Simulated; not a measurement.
At22+, 63 electrons, occupied as [Kr] 4d10 4f14 5s2 5p1. Calculated with a radial shooting solver on a logarithmic mesh with Libxc functionals: scalar-relativistic Kohn-Sham, PBE, spin-polarised, spherical densities, finite nucleus; open shells are filled with parallel spins first (spin-orbit coupling, left out, can overturn this in heavy ions); Fermi nuclear charge, rms radius 5.5391 fm.

Normalised radial functions P(r) = r R(r), r in bohr:

```
   r/bohr * 5s up (the largest magnitude, 1.41, reaches the edge; | marks zero)
 0.001151                             |  *
 0.001499                             |  *
 0.001952                             |   *
 0.002541                             |   *
 0.003309                             |    *
 0.004309                             |    *
  0.00561                             |    *
 0.007306                             |    *
 0.009513                             |    *
  0.01239                             |  *
  0.01613                             |*
    0.021                           * |
  0.02735                        *    |
  0.03561                     *       |
  0.04637                     *       |
  0.06038                         *   |
  0.07862                             |  *
   0.1024                             |         *
   0.1333                             |          *
   0.1736                             |  *
    0.226                   *         |
   0.2943            *                |
   0.3832                      *      |
    0.499                             |            *
   0.6498                             |                          *
   0.8461                             |                       *
    1.102                             |           *
    1.435                             |  *
    1.868                             *
    2.432                             *
```

5s up: eigenvalue -660.58 eV, 4 radial nodes at r = 0.0176, 0.0715, 0.185, 0.421 bohr, <r> = 0.725 bohr, 90 % of the charge inside 1.01 bohr.

The run behind this took 0.33 s on one thread (processor not recorded).
